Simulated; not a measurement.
`[CH3][Al]([F])[N]=C=O` + CH₃NH₂ → `C[NH][Al]([CH3])[F]` + `N=C=O` at 600 K and 1 bar (ligand exchange at the Al–N bond).

Calculated with an electronic-structure code (gas phase, PBE0-D4/def2-TZVP geometries, no zero-point term in ΔE). CCSD(T)/CBS is the MP2 limit (def2-TZVPP, def2-QZVPP) plus CCSD(T) − MP2 in def2-TZVPP, frozen cores. This one scheme is used for every species. One conformer a species, not always the lowest.

```csv
species,CCSD(T)/CBS energy (Eh),H − E (kJ/mol),S (J/(mol·K))
`[CH3][Al]([F])[N]=C=O`,-549.74084,199.0,477.2
CH₃NH₂,-95.75281,199.3,283.8
`C[NH][Al]([CH3])[F]`,-476.95256,311.0,467.0
`N=C=O`,-168.51995,83.3,274.5
```

H − E and S are ideal-gas, rigid-rotor, harmonic terms from PBE0-D4/def2-TZVP, for one conformer and one mirror image of each species. 1 Eh = 2625.50 kJ/mol, R = 8.31446 J/(mol·K).

Problem. By hand: ΔE, ΔH, ΔS and ΔG.

Solution. ΔE = (-476.95256) + (-168.51995) − (-549.74084) − (-95.75281) = 0.02114 Eh = 55.5 kJ/mol. Δ(H − E) = 311.0 + 83.3 − 199.0 − 199.3 = -4.0, so ΔH = 51.5 kJ/mol. ΔS = 467.0 + 274.5 − 477.2 − 283.8 = -19.5 J/(mol·K). ΔG = 51.5 − 600 × (-19.5)/1000 = 63.2 kJ/mol.

Problem. By hand: the equilibrium constant, and the temperature at which ΔG would vanish if ΔH and ΔS stayed fixed.

Solution. log₁₀ K = −ΔG/(RT ln 10) = -5.5. ΔH and −TΔS have one sign here, so there is no such temperature.

ΔH outweighs TΔS. A doubt of 5 kJ/mol in ΔE shifts log₁₀ K by 0.4 here. Other conformers and mirror images would add mixing entropy, several J/(mol·K) or more a flexible species. Modes under 60 cm⁻¹, often nearly free rotors, make the harmonic entropy too high. These are equilibria of isolated gas molecules and say nothing of rates. Largest T1 diagnostic: 0.018 (customary marks: 0.02 for closed shells, 0.045 for open ones).

Wall times of runs on species here (4 to 12 atoms): PBE0-D4/def2-TZVPP single point (4 runs), 1 to 1.5 s each; PBE0-D4/def2-TZVP relaxation (4 runs), 4.4 to 17 s each; CCSD(T)/def2-TZVPP single point (4 runs), 3.2 to 55 s each; PBE0-D4/def2-TZVP vibrational analysis (4 runs), 16 to 68 s each. They ran on 2 to 4 threads of AMD EPYC 9R45 or Intel Xeon Platinum 8581C (where recorded). Some hosts were shared, so the times are rough. The program was a development build.
